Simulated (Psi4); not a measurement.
Psi4 was given this input:
```
memory 2 GB

molecule {
0 1
  F     2.21885290    0.19334445   -1.14768293
  Si    1.49242503    0.32186169    0.23964350
  F     2.33834457   -0.41456129    1.33748724
  F     1.39842636    1.84874384    0.60070824
  O     0.05739792   -0.36176336    0.18858272
  Si   -1.48267425   -0.38331814   -0.20760702
  F    -1.71986274    0.17718168   -1.65679789
  F    -2.32640504    0.48452724    0.79431689
  F    -1.97554429   -1.87206957   -0.14549515
}

set basis cc-pvdz

energy('b3lyp')
print_variables()
```

Task: Give the nuclear repulsion energy at the level B3LYP/cc-pVDZ (Psi4).

Result: 738.4991 Eh

Task: Estimate the number of basis functions that B3LYP/cc-pVDZ returns for this input.

Result: 134

Task: Estimate the total energy that B3LYP/cc-pVDZ returns for this input.

Result: -1253.7412 Eh

Task: Predict the dipole moment from B3LYP/cc-pVDZ.

Result: 0.07 D
